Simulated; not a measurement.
Species: K3+. Configuration: [Ne] 3s2 3p4.

Calculated with a radial shooting solver on a logarithmic mesh with Libxc functionals: scalar-relativistic Kohn-Sham, LDA (Slater exchange, Perdew-Zunger correlation), spin-polarised, spherical densities, point nucleus; open shells are filled with parallel spins first.

Energy parts (eV):
part                      energy
total                 -16259.810
kinetic                16349.224
electron-nucleus      -38104.228
Hartree                 6328.513
exchange-correlation    -833.319

Orbitals (lengths in bohr, moments of r in powers of bohr; r(max) is where P^2 peaks):
| orbital | occ. | eigenvalue (eV) | r(max) |
|---|---|---|---|
| 1s up | 1 | -3555.705 | 0.05315 |
| 1s down | 1 | -3555.083 | 0.05314 |
| 2s up | 1 | -394.9215 | 0.3187 |
| 2s down | 1 | -394.2827 | 0.3188 |
| 2p up | 3 | -322.9586 | 0.2621 |
| 2p down | 3 | -322.1672 | 0.2623 |
| 3s up | 1 | -73.3502 | 1.050 |
| 3s down | 1 | -70.7959 | 1.051 |
| 3p up | 3 | -55.8825 | 1.101 |
| 3p down | 1 | -53.4563 | 1.104 |
| 3d up | 0 | -30.4668 | 1.185 |
| 3d down | 0 | -28.4586 | 1.206 |
| 4s up | 0 | -22.9047 | 2.704 |
| 4s down | 0 | -22.3404 | 2.752 |
| 4p up | 0 | -18.3053 | 3.031 |
| 4p down | 0 | -17.8668 | 3.095 |
| 4f up | 0 | -8.6757 | 4.147 |
| 4f down | 0 | -8.5477 | 4.288 |

The highest occupied level is 3p down at -53.456 eV. Summed over all electrons, <r^2> = 12.37 bohr^2, which gives a Langevin (diamagnetic) susceptibility term of -9.8 x 10^-6 cm^3/mol. The density falls to 0.001 e/bohr^3 at r = 2.89 bohr. Spin moment in Bohr magnetons: 2. For comparison, the ionisation energy in NIST's Atomic Spectra Database is 60.92 eV (semi-empirical). In exact Kohn-Sham theory the highest level is minus the ionisation energy, but local and semilocal functionals leave it too shallow, through self-interaction and a potential that decays too fast; potentials with the right tail come closer.

The run behind this took 0.13 s of wall time on one thread (processor not recorded).
